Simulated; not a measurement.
The francium ion Fr6+, 81 electrons, occupied as [Hg] 6p1.

Calculated with a radial shooting solver on a logarithmic mesh with Libxc functionals: non-relativistic Kohn-Sham, PBE, spin-polarised, spherical densities, point nucleus; open shells are filled with parallel spins first (spin-orbit coupling, left out, can overturn this in heavy ions); relativity is left out, which matters for an element this heavy.

Energy parts (eV):
part                       energy
total                  -611491.15
kinetic                 611363.64
electron-nucleus      -1447058.75
Hartree                 234981.61
exchange-correlation    -10777.65

Orbitals (lengths in bohr, moments of r in powers of bohr):
orbital  occ.  eigenvalue (eV)   <1/r>
1s up       1        -89466.23   86.44
1s down     1        -89466.20   86.44
2s up       1        -15359.86   20.44
2s down     1        -15359.85   20.44
2p up       3        -14830.15   20.49
2p down     3        -14830.12   20.49
3s up       1        -3822.393   8.002
3s down     1        -3822.373   8.002
3p up       3        -3566.790   7.963
3p down     3        -3566.764   7.963
3d up       5        -3089.498   7.907
3d down     5        -3089.474   7.907
4s up       1        -961.9007   3.576
4s down     1        -961.8623   3.576
4p up       3        -846.7141   3.495
4p down     3        -846.6725   3.495
4d up       5        -632.9169   3.333
4d down     5        -632.8731   3.334
4f up       7        -339.5640   3.065
4f down     7        -339.5184   3.065
5s up       1        -242.7650   1.603
5s down     1        -242.6477   1.604
5p up       3        -200.7437   1.509
5p down     3        -200.6133   1.510
5d up       5        -129.0697   1.296
5d down     5        -128.8543   1.299
6s up       1         -81.1768  0.7179
6s down     1         -80.0768  0.7201
6p up       1         -68.6135  0.6551
6p down     0         -67.4790  0.6553

The highest occupied level is 6p up at -68.613 eV. Virial ratio -V/T = 2.00021.

Time and hardware: the calculation behind this took 0.25 s of wall time on one thread (processor not recorded).
